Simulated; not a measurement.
Consider the formal exchange of groups at a B–Al bond: `OC[BH][AlH][SH]` + `N=C(O)F` → `OCBF` + `N=[C](O)[AlH][SH]`.

Calculated with an electronic-structure code (gas phase, PBE0-D4/def2-TZVP geometries, no zero-point term in ΔE). CCSD(T)/CBS is the MP2 limit (def2-TZVPP, def2-QZVPP) plus CCSD(T) − MP2 in def2-TZVPP, frozen cores. This one scheme is used for every species. Functionals use def2-TZVPP. B3LYP here is the variant with VWN-RPA as its local correlation; programs differ in this. Each species was taken in one conformer, which may not be the lowest. Close contacts that the SMILES don't draw, and that count in the energies: B···O 1.69 Å in `OC[BH][AlH][SH]`.

| level | ΔE (kcal/mol) | difference from CCSD(T)/CBS |
| --- | --- | --- |
| PBE-D4 | -42.6 | 7.2 |
| r2SCAN-D4 | -45.2 | 4.6 |
| PBE0-D4 | -43.7 | 6.1 |
| B3LYP-D4 | -49.9 | -0.1 |
| ωB97X-V | -46.5 | 3.3 |
| ωB97M-V | -47.3 | 2.5 |
| B2PLYP | -50.7 | -0.9 |
| PBE | -43.2 | 6.6 |
| r2SCAN | -45.4 | 4.4 |
| PBE0 | -44.3 | 5.5 |
| B3LYP | -50.9 | -1.1 |
| HF/def2-TZVPP | -56.5 | -6.7 |
| MP2/def2-TZVPP | -48.9 | 0.9 |
| SCS-MP2/def2-TZVPP | -50.0 | -0.2 |
| CCSD/def2-TZVPP | -49.5 | 0.3 |
| CCSD(T)/def2-TZVPP | -48.1 | 1.7 |
| HF/def2-QZVPP | -57.0 | -7.2 |
| MP2/def2-QZVPP | -50.0 | -0.2 |
| SCS-MP2/def2-QZVPP | -51.2 | -1.4 |
| HF/CBS(def2) | -57.1 | -7.3 |
| MP2/CBS(def2) | -50.6 | -0.8 |
| CCSD/CBS(def2) | -51.2 | -1.4 |
| CCSD(T)/CBS | -49.8 | 0 |

Largest T1 diagnostic among the species: 0.014.

In def2-TZVPP, CCSD(T) changes the Hartree–Fock value by +8.3 kcal/mol (the triples alone add +1.4 kcal/mol) and MP2 changes it by +7.6 kcal/mol. The D4 term adds +1.0 kcal/mol with B3LYP and +0.6 kcal/mol with PBE0; it sums over pairs of atoms, weighted by their polarisabilities, and B3LYP, whose exchange is more repulsive, gets the larger term. From PBE to PBE0 (25 % exact exchange), in def2-TZVPP and without D4, ΔE moves by −1.0 kcal/mol.

CCSD(T)/CBS has its own doubt, a few kJ/mol and more with outer-core shells, so smaller differences from it don't rank the levels.

Wall times of runs on species here (6 to 11 atoms): PBE-D4/def2-TZVPP single point (4 runs), 1.2 to 2.4 s each; r2SCAN-D4/def2-TZVPP single point (4 runs), 2.3 to 4.5 s each; wB97X-V/def2-TZVPP single point (4 runs), 3.7 to 7 s each; wB97M-V/def2-TZVPP single point (4 runs), 4.7 to 10 s each; PBE0-D4/def2-TZVP relaxation (4 runs), 15 to 57 s each; PBE0-D4/def2-TZVP vibrational analysis (2 runs), 36 s to 2.7 min each. They ran on 2 to 4 threads of various AMD EPYC and Arm Neoverse processors. The hosts were shared with other jobs. The program was a development build.
